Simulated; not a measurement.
Basis sets compared for the cluster Si₂C₄⁺ (the lowest doublet isomer of a short search). Total charge 1; doublet. Geometry PBE-D4/def2-SVP. The program on 4 threads of Arm Neoverse V2 on a shared host; times are rough, and most runs start from earlier orbitals.

```xyz
6

Si    3.1352   -1.6344   -1.1638
Si   -3.1332    1.6323    1.1721
C     1.6305   -0.8491   -0.6082
C    -1.6312    0.8499    0.6052
C     0.5589   -0.2908   -0.2107
C    -0.5602    0.2921    0.2054
```

The structure comes from a short search, and lower isomers may exist.

```csv
level,functions,energy (Eh),HOMO (eV),LUMO (eV),wall time
PBE-D4/def2-SVP,92,-730.1681,-9.67,-9.53,5 s
PBE0-D4/def2-SVP,92,-730.2001,-10.33,-8.83,7.5 s
```

Question: Estimate the rows for PBE-D4/def2-TZVP, PBE0-D4/def2-TZVP.

Answer: 
| level | functions | energy (Eh) | HOMO (eV) | LUMO (eV) | wall time |
| --- | --- | --- | --- | --- | --- |
| PBE-D4/def2-TZVP | 198 | -730.5306 | -9.64 | -9.48 | 6.5 s |
| PBE0-D4/def2-TZVP | 198 | -730.5611 | -10.30 | -8.77 | 18 s |
